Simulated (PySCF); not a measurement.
Order these species by their calculated properties.

Each SMILES stands for a single optimised conformer of the isolated species, non-relativistic unless stated; the electronic structure was computed with PySCF and density fitting.

Dipoles, sizes and rotational constants follow the conformer. The torsions of the flexible species, by atom-mapped SMILES:
- `[CH3:1][NH:2][C:3](=[O:4])[CH:5]1[CH2:6][CH2:7]1`: C1–N2–C3–O4 0°, N2–C3–C5–C6 -146°
- `[CH:1]#[C:2][SiH2:3][O:4][SiH2:5][SiH2:6][OH:7]`: C2–Si3–O4–Si5 62°, Si3–O4–Si5–Si6 68°, O4–Si5–Si6–O7 -179°, H–O7–Si6–Si5 180°
- `[CH2:1]=[CH:2][PH:3](=[S:4])[CH:5]=[CH2:6]`: C1–C2–P3–S4 114°, C2–P3–C5–C6 121°
- `[F:1][CH:2]([F:3])[Si@H:4]1[CH2:5][SiH2:6][SiH2:7]1`: F1–C2–Si4–C5 -58°
- `[CH3:1][C:2]([CH3:3])=[C:4]=[P:5][C:6]([F:7])([F:8])[F:9]`: C4–P5–C6–F7 59°
- `[CH3:1][CH:2]([CH3:3])[P:4]([CH3:5])[CH3:6]`: C1–C2–P4–C5 -167°
- `[CH3:1][C:2]#[C:3][PH:4][CH2:5][C:6]([F:7])([F:8])[F:9]`: C3–P4–C5–C6 -169°, P4–C5–C6–F7 -60°
- `[CH:1]#[C:2][SiH2:3][Si@@H:4]([OH:5])[O:6][SiH3:7]`: C2–Si3–Si4–O5 -168°, Si3–Si4–O6–Si7 34°, H–O5–Si4–Si3 165°

The conformers of `O=C[Si@@H]1O[SiH2]C[SiH2]1` aren't listed.

Question: Rank by HOMO energy, highest first (PBE0/def2-SVPD at GFN2-xTB geometries).
A. `C1CC1`
B. `F[C@H]1C=C[C@H](F)C=C1`
C. `O=C[Si@@H]1O[SiH2]C[SiH2]1`
D. `C=C[PH](=S)C=C`
E. `C#C[SiH2]O[SiH2][SiH2]O`
F. `CNC(=O)C1CC1`

Answer: D (-6.50 eV), C (-6.98 eV), F (-7.35 eV), E (-7.95 eV), B (-8.06 eV), A (-8.46 eV).

By how much do the two ends of that ranking differ?

By 1.96 eV, between `C=C[PH](=S)C=C` and `C1CC1`.

Question: Rank by smallest rotational constant, lowest first (GFN2-xTB).
A. `CC(C)=C=PC(F)(F)F` (C5H6F3P)
B. `CNC(=O)C1CC1` (C5H9NO)
C. `FC(F)[Si@H]1C[SiH2][SiH2]1` (C2H8F2Si3)
D. `CO` (CH4O)
E. `C=C[PH](=S)C=C` (C4H7PS)
F. `C#C[SiH2]O[SiH2][SiH2]O` (C2H8O2Si3)
G. `CC(C)P(C)C` (C5H13P)

Answer: F (0.545 GHz), A (0.738 GHz), C (0.904 GHz), E (1.212 GHz), B (1.452 GHz), G (1.593 GHz), D (24.323 GHz).

Question: Rank by lowest singlet excitation, lowest first (TDDFT PBE0/def2-SVPD at GFN2-xTB geometries).
A. `CNC(=O)C1CC1` (C5H9NO)
B. `O=C[Si@@H]1O[SiH2]C[SiH2]1` (C2H8O2Si3)
C. `CO` (CH4O)
D. `C1CC1` (C3H6)
E. `C#C[SiH2]O[SiH2][SiH2]O` (C2H8O2Si3)
F. `C(#CPCC(F)(F)F)C` (C5H6F3P)

Answer: B (3.11 eV), F (5.41 eV), E (5.69 eV), A (5.98 eV), C (6.93 eV), D (8.23 eV).

Question: Rank by lowest triplet excitation (Tamm–Dancoff), highest first (TDA PBE0/def2-SVPD at GFN2-xTB geometries).
A. `CNC(=O)C1CC1` (C5H9NO)
B. `F[C@H]1C=C[C@H](F)C=C1` (C6H6F2)
C. `C1CC1` (C3H6)
D. `CO` (CH4O)

Answer: C (8.03 eV), D (6.59 eV), A (5.47 eV), B (4.19 eV).

Question: Rank by electronic spatial extent ⟨r²⟩ about the centre of nuclear charge, lowest first (PBE0/def2-SVPD at GFN2-xTB geometries).
A. `C#C[SiH2][Si@@H](O)O[SiH3]` (C2H8O2Si3)
B. `C1CC1` (C3H6)
C. `CNC(=O)C1CC1` (C5H9NO)
D. `C1[C@H](C=C[C@@H](C=1)F)F` (C6H6F2)
E. `CO` (CH4O)
F. `C=C[PH](=S)C=C` (C4H7PS)

Answer: E (84 bohr²), B (155 bohr²), C (879 bohr²), D (910 bohr²), F (998 bohr²), A (1617 bohr²).

By how much do the two ends of that ranking differ?

By 1533 bohr², between `C#C[SiH2][Si@@H](O)O[SiH3]` and `CO` (methanol).

Question: Rank by static isotropic polarisability, highest first (PBE0/def2-SVPD at GFN2-xTB geometries).
A. `CO` (CH4O)
B. `C1CC1` (C3H6)
C. `C=C[PH](=S)C=C` (C4H7PS)
D. `C(#C)[SiH2]O[SiH2][SiH2]O` (C2H8O2Si3)
E. `CC#CPCC(F)(F)F` (C5H6F3P)
F. `F[C@H]1C=C[C@H](F)C=C1` (C6H6F2)
G. `CNC(=O)C1CC1` (C5H9NO)

Answer: D (105.9 au), C (98.5 au), E (89.6 au), G (70.3 au), F (67.7 au), B (35.0 au), A (20.7 au).

Give the two extremes of that set as polarisability volumes in Å³.

`CO` (methanol): 3.06 Å³; `C#C[SiH2]O[SiH2][SiH2]O`: 15.69 Å³.

Timing: 12 timed runs behind this (inputs of 6 to 19 atoms) needed 4 to 86 s of wall time each (median 59 s), on one thread of various Arm Neoverse processors (where recorded). Some hosts were shared with other jobs, which can slow a run.
